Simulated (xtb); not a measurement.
xtb input (GFN2-xTB):

```bash
xtb mol.xyz --gfn 2 --sp --chrg 0 --uhf 2
```
mol.xyz:
```
14

C     -1.97512225    -0.09037724     0.39881231
C     -1.15061272     0.69886328     1.40747962
Se     0.50881160     1.48775983     0.69159953
C      1.31729944    -0.20147825     0.11415276
Se     0.25575182    -1.22519837    -1.17648137
C     -1.34696404    -1.40614504    -0.04198091
H     -2.93591899    -0.32709438     0.87274399
H     -2.19120011     0.53002606    -0.47290989
H     -1.71067729     1.55635864     1.77793120
H     -0.88235704     0.07931309     2.26464819
H      2.25532326     0.04787419    -0.37504386
H      1.52066862    -0.82005422     0.98494277
H     -2.04042998    -1.97879532    -0.65629488
H     -1.07816724    -2.01989401     0.81918225
```

Output:

```
           -------------------------------------------------
          |                Calculation Setup                |
           -------------------------------------------------

           -------------------------------------------------
          |                 G F N 2 - x T B                 |
           -------------------------------------------------

        Reference                      10.1021/acs.jctc.8b01176
      * Hamiltonian:
        H0-scaling (s, p, d)           1.850000    2.230000    2.230000
        zeta-weighting                 0.500000
      * Dispersion:
        s8                             2.700000
        a1                             0.520000
        a2                             5.000000
        s9                             5.000000
      * Repulsion:
        kExp                           1.500000    1.000000
        rExp                           1.000000
      * Coulomb:
        alpha                          2.000000
        third order                    shell-resolved
        anisotropic                    true
        a3                             3.000000
        a5                             4.000000
        cn-shift                       1.200000
        cn-exp                         4.000000
        max-rad                        5.000000

          ...................................................
          :                      SETUP                      :
          :.................................................:
          :  # basis functions                  44          :
          :  # atomic orbitals                  42          :
          :  # shells                           22          :
          :  # electrons                        36          :
          :  max. iterations                   250          :
          :  Hamiltonian                  GFN2-xTB          :
          :  restarted?                      false          :
          :  GBSA solvation                  false          :
          :  PC potential                    false          :
          :  electronic temp.          300.0000000     K    :
          :  accuracy                    1.0000000          :
          :  -> integral cutoff          0.2500000E+02      :
          :  -> integral neglect         0.1000000E-07      :
          :  -> SCF convergence          0.1000000E-05 Eh   :
          :  -> wf. convergence          0.1000000E-03 e    :
          :  Broyden damping             0.4000000          :
          :  net charge                          0          :
          :  unpaired electrons                  2          :
          ...................................................

 iter      E             dE          RMSdq      gap      omega  full diag
   1    -18.9741469 -0.189741E+02  0.426E+00    0.65       0.0  T
   2    -19.0176073 -0.434605E-01  0.236E+00    0.54       1.0  T
   3    -19.0208163 -0.320896E-02  0.136E+00    0.59       1.0  T
   4    -19.0207602  0.561239E-04  0.469E-01    0.55       1.0  T
   5    -19.0213600 -0.599825E-03  0.222E-01    0.58       1.0  T
   6    -19.0214328 -0.727415E-04  0.630E-02    0.57       1.0  T
   7    -19.0212386  0.194146E-03  0.304E-01    0.57       1.0  T
   8    -19.0214336 -0.195016E-03  0.522E-02    0.57       1.0  T
   9    -19.0214384 -0.474150E-05  0.112E-02    0.58       2.4  T
  10    -19.0214384 -0.282627E-07  0.585E-03    0.57       4.6  T
  11    -19.0214385 -0.747911E-07  0.130E-03    0.58      20.5  T
  12    -19.0214385 -0.116728E-08  0.425E-04    0.58      62.9  T
  13    -19.0214385 -0.139202E-09  0.196E-04    0.58     136.2  T

   *** convergence criteria satisfied after 13 iterations ***

         #    Occupation            Energy/Eh            Energy/eV
      -------------------------------------------------------------
         1        2.0000           -0.7581939             -20.6315
       ...           ...                  ...                  ...
        13        2.0000           -0.4660161             -12.6809
        14        2.0000           -0.4653048             -12.6616
        15        2.0000           -0.4393778             -11.9561
        16        2.0000           -0.4312352             -11.7345
        17        1.7572           -0.3807190             -10.3599
        18        1.2428           -0.3785580             -10.3011
        19        1.0000           -0.2379048              -6.4737 (HOMO)
        20        0.0000           -0.2167722              -5.8987 (LUMO)
        21                         -0.1709982              -4.6531
        22                         -0.1545624              -4.2059
        23                          0.0046263               0.1259
        24                          0.0199821               0.5437
       ...                                ...                  ...
        42                          0.7962421              21.6668
      -------------------------------------------------------------
                  HL-Gap            0.0211326 Eh            0.5750 eV
             Fermi-level           -0.3034885 Eh           -8.2583 eV

 transition dipole moment (au) for excitation:          18          19
     X       Y       Z
  -0.0595  -0.6380  -0.4393  total (au/Debye):    0.777   1.975
 dE (eV)             :    3.827
 oscillator strength :  0.80043E-01

 SCC (total)                   0 d,  0 h,  0 min,  0.009 sec
 SCC setup                      ...        0 min,  0.000 sec (  0.826%)
 Dispersion                     ...        0 min,  0.000 sec (  0.496%)
 classical contributions        ...        0 min,  0.000 sec (  0.157%)
 integral evaluation            ...        0 min,  0.001 sec ( 13.402%)
 iterations                     ...        0 min,  0.004 sec ( 41.919%)
 molecular gradient             ...        0 min,  0.003 sec ( 27.298%)
 printout                       ...        0 min,  0.001 sec ( 15.825%)

         :::::::::::::::::::::::::::::::::::::::::::::::::::::
         ::                     SUMMARY                     ::
         :::::::::::::::::::::::::::::::::::::::::::::::::::::
         :: total energy             -18.841652857305 Eh    ::
         :: gradient norm              0.091426895935 Eh/a0 ::
         :: HOMO-LUMO gap              0.575047121971 eV    ::
         ::.................................................::
         :: SCC energy               -19.021416484430 Eh    ::
         :: -> isotropic ES            0.000729165262 Eh    ::
         :: -> anisotropic ES          0.000183527758 Eh    ::
         :: -> anisotropic XC          0.006495991283 Eh    ::
         :: -> dispersion             -0.012243069270 Eh    ::
         :: repulsion energy           0.179763627125 Eh    ::
         :: add. restraining           0.000000000000 Eh    ::
         :: total charge              -0.000000000000 e     ::
         :::::::::::::::::::::::::::::::::::::::::::::::::::::

           -------------------------------------------------
          |                Property Printout                |
           -------------------------------------------------

    * Orbital Energies and Occupations

         #    Occupation            Energy/Eh            Energy/eV
      -------------------------------------------------------------
         1        2.0000           -0.7581939             -20.6315
       ...           ...                  ...                  ...
         7        2.0000           -0.5321536             -14.4806
         8        2.0000           -0.5253338             -14.2951
         9        2.0000           -0.5102282             -13.8840
        10        2.0000           -0.5001405             -13.6095
        11        2.0000           -0.4839342             -13.1685
        12        2.0000           -0.4677138             -12.7271
        13        2.0000           -0.4660161             -12.6809
        14        2.0000           -0.4653048             -12.6616
        15        2.0000           -0.4393778             -11.9561
        16        2.0000           -0.4312352             -11.7345
        17        1.7572           -0.3807190             -10.3599
        18        1.2428           -0.3785580             -10.3011
        19        1.0000           -0.2379048              -6.4737 (HOMO)
        20        0.0000           -0.2167722              -5.8987 (LUMO)
        21                         -0.1709982              -4.6531
        22                         -0.1545624              -4.2059
        23                          0.0046263               0.1259
        24                          0.0199821               0.5437
        25                          0.0403926               1.0991
        26                          0.0432854               1.1779
        27                          0.0672267               1.8293
        28                          0.0710565               1.9335
        29                          0.1118884               3.0446
        30                          0.1254610               3.4140
       ...                                ...                  ...
        42                          0.7962421              21.6668
      -------------------------------------------------------------
                  HL-Gap            0.0211326 Eh            0.5750 eV
             Fermi-level           -0.3034885 Eh           -8.2583 eV

     #   Z          covCN         q      C6AA      α(0)
     1   6 C        3.833    -0.040    21.265     6.561
     2   6 C        3.790    -0.037    21.248     6.565
     3  34 Se       2.038    -0.103   239.199    26.949
     4   6 C        3.783    -0.048    21.457     6.599
     5  34 Se       2.038    -0.103   239.199    26.949
     6   6 C        3.790    -0.037    21.248     6.565
     7   1 H        0.924     0.033     2.547     2.496
     8   1 H        0.924     0.046     2.366     2.405
     9   1 H        0.925     0.053     2.281     2.362
    10   1 H        0.925     0.045     2.388     2.416
    11   1 H        0.925     0.057     2.230     2.335
    12   1 H        0.925     0.036     2.501     2.473
    13   1 H        0.925     0.053     2.281     2.362
    14   1 H        0.925     0.045     2.388     2.416

 Mol. C6AA /au·bohr⁶  :       3782.251108
 Mol. C8AA /au·bohr⁸  :     161367.688109
 Mol. α(0) /au        :         99.453568

Wiberg/Mayer (AO) data.
largest (>0.10) Wiberg bond orders for each atom

 ---------------------------------------------------------------------------
     #   Z sym  total        # sym  WBO       # sym  WBO       # sym  WBO
 ---------------------------------------------------------------------------
     1   6 C    3.985 --     2 C    1.005     6 C    1.005     8 H    0.972
                             7 H    0.961
     2   6 C    3.981 --     1 C    1.005     9 H    0.962    10 H    0.959
                             3 Se   0.952
     3  34 Se   2.314 --     2 C    0.952     4 C    0.934     5 Se   0.285
     4   6 C    3.879 --    11 H    0.955    12 H    0.952     5 Se   0.934
                             3 Se   0.934
     5  34 Se   2.314 --     6 C    0.952     4 C    0.934     3 Se   0.285
     6   6 C    3.981 --     1 C    1.005    13 H    0.962    14 H    0.959
                             5 Se   0.952
     7   1 H    0.998 --     1 C    0.961
     8   1 H    0.997 --     1 C    0.972
     9   1 H    0.996 --     2 C    0.962
    10   1 H    0.993 --     2 C    0.959
    11   1 H    0.996 --     4 C    0.955
    12   1 H    0.988 --     4 C    0.952
    13   1 H    0.996 --     6 C    0.962
    14   1 H    0.993 --     6 C    0.959
 ---------------------------------------------------------------------------

Topologies differ in total number of bonds
Writing topology from bond orders to xtbtopo.mol

molecular dipole:
                 x           y           z       tot (Debye)
 q only:       -0.512      -0.207       0.370
Note: The following floating-point exceptions are signalling: IEEE_UNDERFLOW_FLAG IEEE_DENORMAL
normal termination of xtb
   full:       -0.732      -0.562       0.915       3.304
molecular quadrupole (traceless):
                xx          xy          yy          xz          yz          zz
 q only:        2.800       0.137      -1.860      -0.924      -1.025      -0.939
  q+dip:        6.251      -1.031      -5.362      -0.636      -5.870      -0.889
   full:        6.135      -0.816      -4.990      -0.797      -4.992      -1.146

           -------------------------------------------------
          | TOTAL ENERGY              -18.841652857305 Eh   |
          | GRADIENT NORM               0.091426895935 Eh/α |
          | HOMO-LUMO GAP               0.575047121971 eV   |
           -------------------------------------------------

------------------------------------------------------------------------
------------------------------------------------------------------------
 total:
 SCF:
```
